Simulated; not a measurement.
**Nudged elastic band run: AlBH4O2**

Input file:

```yaml
crystal:
  periodic: [false, false, false]
  atoms:
    - { symbol: B, position_ang: [-0.392497, 1.779494, -0.15] }
    - { symbol: O, position_ang: [0.079975, 0.531112, -0.114617] }
    - { symbol: Al, position_ang: [0.722773, -1.04727, -0.10942] }
    - { symbol: O, position_ang: [-0.190539, -2.346015, 0.469996] }
    - { symbol: H, position_ang: [-0.976201, 2.175396, -1.141918] }
    - { symbol: H, position_ang: [-0.239959, 2.509466, 0.811743] }
    - { symbol: H, position_ang: [2.170596, -1.308424, -0.640755] }
    - { symbol: H, position_ang: [-1.081949, -2.35076, 0.81927] }
basis:
  gaussian: { orbitals: def2-SVP }
hamiltonian:
  xc: pbe0
neb:
  order_check: false
  images: 5
  f_tol: 0.05
  max_iterations: 60
  initial_path: idpp
  optimiser: lbfgs
  climbing: immediate
  final_atoms:
    - { symbol: B, position_ang: [-0.39271985, 1.77954612, -0.14974961] }
    - { symbol: O, position_ang: [0.08004781, 0.53106679, -0.1226379] }
    - { symbol: Al, position_ang: [0.72197211, -1.04786223, -0.11326131] }
    - { symbol: O, position_ang: [-0.18947602, -2.34505402, 0.47234804] }
    - { symbol: H, position_ang: [-0.22158541, 2.50968411, 0.80864257] }
    - { symbol: H, position_ang: [-0.9948985, 2.1746415, -1.13069599] }
    - { symbol: H, position_ang: [2.16723179, -1.3121526, -0.64862546] }
    - { symbol: H, position_ang: [-1.07837294, -2.34687066, 0.82827866] }
```

Command:

```bash
$ dft run input.yaml --threads 1 --pin off --max-ram 2048MiB --backend cpu --events-out ev --progress --plain --runs-dir out
```

Output, in part (warnings, iteration lines, the closing report on the highest movable image, with atoms numbered from 0):

```
NEB end point (image 0): max|allowed force component| = 6.268e-3 eV/Å (the criterion of neb.relax_end_points is 1.000e-2)
NEB end point (image 6): max|allowed force component| = 1.091e-2 eV/Å (the criterion of neb.relax_end_points is 1.000e-2)
NEB iter   1: max|band force component| = 1.083e0 eV/Å  barrier→ = 0.1586 eV  barrier← = 0.1586 eV  CI = image 3  Δτ_max = 0.0171 Å  (170 SCF iters)
NEB iter   2: max|band force component| = 5.249e-1 eV/Å  barrier→ = 0.1330 eV  barrier← = 0.1330 eV  CI = image 3  Δτ_max = 0.0280 Å  (150 SCF iters)
NEB iter   3: max|band force component| = 4.698e-1 eV/Å  barrier→ = 0.1018 eV  barrier← = 0.1018 eV  CI = image 3  Δτ_max = 0.0335 Å  (147 SCF iters)
NEB iter   4: max|band force component| = 1.501e0 eV/Å  barrier→ = 0.1107 eV  barrier← = 0.1107 eV  CI = image 3  Δτ_max = 0.0233 Å  (150 SCF iters)
NEB iter   5: max|band force component| = 7.346e-1 eV/Å  barrier→ = 0.0909 eV  barrier← = 0.0909 eV  CI = image 3  Δτ_max = 0.0073 Å  (154 SCF iters)
NEB iter   6: max|band force component| = 8.734e-2 eV/Å  barrier→ = 0.0840 eV  barrier← = 0.0840 eV  CI = image 3  Δτ_max = 0.0012 Å  (138 SCF iters)
NEB iter   7: max|band force component| = 7.871e-2 eV/Å  barrier→ = 0.0837 eV  barrier← = 0.0838 eV  CI = image 3  Δτ_max = 0.0113 Å  (97 SCF iters)
NEB iter   8: max|band force component| = 1.281e-1 eV/Å  barrier→ = 0.0825 eV  barrier← = 0.0825 eV  CI = image 3  Δτ_max = 0.0020 Å  (147 SCF iters)
NEB iter   9: max|band force component| = 7.577e-2 eV/Å  barrier→ = 0.0822 eV  barrier← = 0.0823 eV  CI = image 3  Δτ_max = 0.0005 Å  (107 SCF iters)
NEB iter  10: max|band force component| = 4.883e-2 eV/Å  barrier→ = 0.0821 eV  barrier← = 0.0822 eV  CI = image 3  Δτ_max = 0.0000 Å  (221 SCF iters)
Total energy: -11421.45730650 eV, -419.7308142722 hartree
Atom 0 at    -0.622265     1.689943    -0.334647 Å, force    -0.011371     0.045813    -0.019656 eV/Å
Atom 1 at    -0.127458     0.460577    -0.157576 Å, force     0.023512    -0.048914    -0.005481 eV/Å
Atom 2 at     0.636760    -1.065681    -0.231391 Å, force    -0.013640    -0.001818     0.025609 eV/Å
Atom 3 at     0.449622    -2.130111     1.069913 Å, force     0.021009    -0.023157    -0.018799 eV/Å
Atom 4 at    -0.368987     2.310525    -1.350692 Å, force     0.007311     0.013298    -0.022942 eV/Å
Atom 5 at    -1.327649     2.184823     0.525837 Å, force     0.001474    -0.011043     0.007548 eV/Å
Atom 6 at     1.506951    -1.540814    -1.444839 Å, force    -0.015550     0.035880    -0.001334 eV/Å
Atom 7 at    -0.054777    -1.966264     1.867694 Å, force    -0.012746    -0.010060     0.035055 eV/Å
Dipole moment:    -0.034570    -0.103141     0.157405 e Å
```

It converged. Another band between the same ends (5 images) ends at a top of the same energy, where a vibrational analysis finds 2 clearly imaginary modes.

Final band:

```csv
image,path coordinate (Å),energy (eV)
0,0.00,0.000
1,0.68,0.022
2,1.37,0.062
3,2.05,0.082
4,2.74,0.061
5,3.43,0.020
6,4.11,0.000
```

The run took 2.3 min on 1 thread of Arm Neoverse V1, on a shared host, peak memory 0.15 GiB.
